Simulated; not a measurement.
## Telling isomers of C2H7AlBF apart by their spectra

These gas-phase data were calculated for one isomer of C2H7AlBF at PBE-D3(BJ)/def2-SVP (harmonic, unscaled wavenumbers; equilibrium rotational constants with average atomic masses):

* rotational constants: 4.608, 2.858, 2.035 GHz
* all wavenumbers above 1500 cm⁻¹: 3082, 3081, 3060, 2983, 2969, 2564, 2483

Candidates:

(1) `B[CH2][AlH][CH2]F`, a singlet
(2) `B[CH2][Al]([CH3])[F]`, a singlet

Problem. Assign the data to one candidate and say why.

Solution. Candidate (2). No mode falls between 1700 and 2050 cm⁻¹, where the Al–H stretch of (1) would stand.

The same quantities for all candidates:

|  | rotational constants (GHz) | wavenumbers above 1500 cm⁻¹ | E above the lowest, PBE-D3(BJ)/def2-SVP (kcal/mol) |
| --- | --- | --- | --- |
| (1) | 8.603, 1.859, 1.618 | 3076, 2964, 2953, 2909, 2556, 2478, 1888 | 71.3 |
| (2) | 4.608, 2.858, 2.035 | 3082, 3081, 3060, 2983, 2969, 2564, 2483 | 0.0 |

Each candidate is one conformer. Programs: an electronic-structure code.

Timing: 4 timed runs behind this (inputs of 12 atoms) took 22 to 97 s of wall time each, on 2 threads of Intel Xeon Platinum 8259CL (Skylake/Cascade Lake). The hosts were shared with other jobs. The program was a development build.
